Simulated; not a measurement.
Reactions of CH9NO2Si2, SMILES `CN([SiH3])[SiH](O)O`.

Program: an electronic-structure code. Geometries: PBE0-D4/def2-TZVP. ΔE: electronic, gas phase. CCSD(T)/CBS is the MP2 limit (def2-TZVPP, def2-QZVPP) plus CCSD(T) − MP2 in def2-TZVPP, frozen cores. This one scheme is used for every species. Double bonds are as drawn, so ΔE can hold a change between cis and trans. Functionals use def2-TZVPP. def2 core potentials past Kr. For Br, In outer-core shells are correlated without core-valence functions, which leaves a few kJ/mol of doubt a bond. Scalar relativity is left out up to krypton. One conformer a species, not always the lowest.

| reaction | MP2/CBS(def2) (kJ/mol) | r2SCAN-D4 (kJ/mol) | PBE0-D4 (kJ/mol) | CCSD(T)/CBS(def2) (kJ/mol) |
| --- | --- | --- | --- | --- |
| `CN([SiH3])[SiH](O)O` + `O[SiH2]N[SiH](O)Cl` → `O[SiH](O)N[SiH](O)Cl` + `CN([SiH3])[SiH2]O` | -11 | -10 | -12 | -11 |
| `CN([SiH3])[SiH](O)O` + `CB1CN1` → `CB1CN1[SiH3]` + `CN[SiH](O)O` | -24 | -24 | -22 | -24 |
| `CN([SiH3])[SiH](O)O` + `C[SiH](N)S` → `N[SiH]([SiH3])S` + `CN(C)[SiH](O)O` | 140 | 123 | 113 | 129 |
| `CN([SiH3])[SiH](O)O` + `[OH][In]([SH])[Br]` → `[SiH3][O][In]([SH])[Br]` + `CN[SiH](O)O` | -52 | -49 | -47 | -53 |
| `CN([SiH3])[SiH](O)O` + `S[SiH2]Cl` → `O[SiH](O)S[SiH2]Cl` + `CN[SiH3]` | 1 | 0 | -4 | 5 |
| `CN([SiH3])[SiH](O)O` + `C=O` → `O=C[SiH](O)O` + `CN[SiH3]` | 96 | 87 | 85 | 92 |
| `CN([SiH3])[SiH](O)O` + `O[Si](F)(Cl)O[SiH3]` → `F[Si](Cl)(O[SiH3])O[SiH3]` + `CN[SiH](O)O` | -56 | -57 | -54 | -58 |
| `CN([SiH3])[SiH](O)O` + `N[SiH3]` → `[SiH3]N[SiH3]` + `CN[SiH](O)O` | -5 | -5 | -5 | -6 |
| `CN([SiH3])[SiH](O)O` + `C[SiH](F)F` → `O[SiH](O)C[SiH](F)F` + `CN[SiH3]` | 64 | 59 | 56 | 62 |
| `CN([SiH3])[SiH](O)O` + `F[SiH2]/C=C\[SiH2]F` → `O[SiH](O)/C=C\[SiH2]F` + `CN([SiH3])[SiH2]F` | -14 | -10 | -13 | -13 |

Largest T1 diagnostic: 0.015, for `C=O`.

Wall-clock times of runs on species here (4 to 15 atoms): PBE0-D4/def2-TZVPP single point (26 runs), 0.35 to 15 s each on 2 to 4 threads, plus one NVIDIA H100 GPU for 10 of the runs; PBE0-D4/def2-TZVP vibrational analysis (10 runs), 4 s to 2.8 min each on 2 to 4 threads, plus one NVIDIA H100 GPU for one of the runs. They ran on various AMD EPYC, Arm Neoverse and Intel Xeon processors (where recorded). Some hosts and some GPUs were shared, and the program was a development build.
